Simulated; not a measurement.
`[SiH3][N]([SiH3])[Zn][Cl]` + CH₃OH → `C[O][Zn][Cl]` + `[SiH3]N[SiH3]` at 600 K and 1 bar (ligand exchange at a Zn–N bond).

Gas-phase electronic energies from the program, PBE0-D4/def2-TZVP geometries. CCSD(T)/CBS is the MP2 limit (def2-TZVPP, def2-QZVPP) plus CCSD(T) − MP2 in def2-TZVPP, frozen cores. This one scheme is used for every species. Scalar relativity is left out up to krypton. Each species was taken in one conformer, which may not be the lowest.

```json
{"species": "`[SiH3][N]([SiH3])[Zn][Cl]`", "CCSD(T)/CBS energy (Eh)": "-2874.73810", "H − E (kJ/mol)": "226.3", "S (J/(mol·K))": "522.6"}
{"species": "CH₃OH", "CCSD(T)/CBS energy (Eh)": "-115.61712", "H − E (kJ/mol)": "163.6", "S (J/(mol·K))": "277.3"}
{"species": "`C[O][Zn][Cl]`", "CCSD(T)/CBS energy (Eh)": "-2353.24457", "H − E (kJ/mol)": "157.9", "S (J/(mol·K))": "398.6"}
{"species": "`[SiH3]N[SiH3]`", "CCSD(T)/CBS energy (Eh)": "-637.10515", "H − E (kJ/mol)": "230.1", "S (J/(mol·K))": "420.5"}
```

H − E and S are ideal-gas, rigid-rotor, harmonic terms from PBE0-D4/def2-TZVP, for one conformer and one mirror image of each species. 1 Eh = 2625.50 kJ/mol, R = 8.31446 J/(mol·K).

Problem. By hand: ΔE, ΔH, ΔS and ΔG.

Solution. ΔE = (-2353.24457) + (-637.10515) − (-2874.73810) − (-115.61712) = 0.00550 Eh = 14.4 kJ/mol. Δ(H − E) = 157.9 + 230.1 − 226.3 − 163.6 = -1.9, so ΔH = 12.5 kJ/mol. ΔS = 398.6 + 420.5 − 522.6 − 277.3 = 19.2 J/(mol·K). ΔG = 12.5 − 600 × (19.2)/1000 = 1.0 kJ/mol.

Problem. By hand: the equilibrium constant, and the temperature at which ΔG would vanish if ΔH and ΔS stayed fixed.

Solution. log₁₀ K = −ΔG/(RT ln 10) = -0.1. ΔG = 0 at ΔH/ΔS = 651 K, though so small a ΔS makes that figure unsure.

TΔS isn't small against ΔH here. The sign of ΔG lies within the doubt. A doubt of 5 kJ/mol in ΔE shifts log₁₀ K by 0.4 here. Other conformers and mirror images would add mixing entropy, several J/(mol·K) or more a flexible species. Modes under 60 cm⁻¹, often nearly free rotors, make the harmonic entropy too high. These are equilibria of isolated gas molecules and say nothing of rates. Largest T1 diagnostic: 0.015 (customary marks: 0.02 for closed shells, 0.045 for open ones).

Wall times of runs on species here (6 to 11 atoms): PBE0-D4/def2-TZVPP single point (4 runs), 1.2 to 6.5 s each on 2 to 4 threads; CCSD(T)/def2-TZVPP single point (2 runs), 6.5 to 13 s each on 2 threads, plus one NVIDIA H100 GPU for one of the runs; PBE0-D4/def2-TZVP relaxation (4 runs), 6 to 63 s each on 2 to 4 threads; CCSD(T)/def2-QZVPP single point (2 runs), 17 to 87 s each on 2 threads, plus one NVIDIA H100 GPU for one of the runs; PBE0-D4/def2-TZVP vibrational analysis (4 runs), 29 s to 3.1 min each on 2 to 4 threads. They ran on AMD EPYC 7R43 or Intel Xeon Platinum 8375C (where recorded). Some hosts and some GPUs were shared, and the program was a development build.
